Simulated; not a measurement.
Values are calculated unless marked as measured or tabulated.
Species: Au. Configuration: [Xe] 4f14 5d8 6s1 5f2 (not the ground configuration). Code: a radial shooting solver on a logarithmic mesh with Libxc functionals. Model: scalar-relativistic Kohn-Sham, LDA (Slater exchange, Perdew-Wang correlation), spin-polarised, spherical densities, finite nucleus; open shells are filled with parallel spins first (spin-orbit coupling, left out, can overturn this in heavy ions); Fermi nuclear charge, rms radius 5.4371 fm.

X-ray form factor f0, the Fourier transform of the density (f0(0) = 79):

sin(theta)/lambda (1/angstrom)  f0 (electrons)
0.05                                    76.359
0.1                                     73.909
0.15                                    70.706
0.2                                     66.971
0.25                                    63.122
0.3                                     59.390
0.4                                     52.655
0.5                                     46.977
0.6                                     42.195
0.8                                     34.501
1                                       28.467
1.25                                    22.776
1.5                                     18.917
2                                       14.700

The calculation behind this took 0.24 s of wall time on one thread (processor not recorded).
